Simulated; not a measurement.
Reactions of `C[N](C)[Zn][Cl]`.

Calculated with an electronic-structure code (gas phase, PBE0-D4/def2-TZVP geometries, no zero-point term in ΔE). CCSD(T)/CBS adds triple-zeta CCSD(T) − MP2 to the extrapolated MP2 energy (def2 sets, frozen cores). This one scheme is used for every species, atoms too. No spin–orbit coupling; open shells (•) take unrestricted orbitals. Spin–orbit coupling would lower the free atoms: a little for C, Cl. Scalar relativity is left out up to krypton. Each species was taken in one conformer, which may not be the lowest.

(1) Order these by ΔE at CCSD(T)/CBS, lowest first. (Best estimate.)
A. `C[N](C)[Zn][Cl]` + CH₃OH → `C[O][Zn][Cl]` + `CNC`
B. `C[N](C)[Zn][Cl]` → `C[N]C`• + `[Cl][Zn]`•
C. `C[N](C)[Zn][Cl]` + H₂ → `C[N](C)[ZnH]` + HCl
D. `C[N](C)[Zn][Cl]` + HCl → `[Cl][Zn][Cl]` + `CNC`
E. `C[N](C)[Zn][Cl]` → 2 C• + Cl• + 6 H• + N• + Zn (atom)
F. `C[N](C)[Zn][Cl]` + H–F → `[F][Zn][Cl]` + `CNC`
G. `C[N](C)[Zn][Cl]` + CH₄ → `[CH3][Zn][N](C)C` + HCl

Largest T1 diagnostic: 0.017, for Zn (atom).

## Answers

(1) D (-126.4 kJ/mol), F (-59.5 kJ/mol), A (-22.4 kJ/mol), C (+115.7 kJ/mol), G (+153.0 kJ/mol), B (+294.5 kJ/mol), E (+3721.4 kJ/mol).

Wall-clock times of runs on species here: PBE0-D4/def2-TZVP vibrational analysis (14 runs), 0.15 s to 2.3 min each. They ran on 2 to 8 threads of various AMD EPYC and Arm Neoverse processors (where recorded), plus one NVIDIA H100 GPU for one of the runs. Some shared hosts and GPUs; development build.
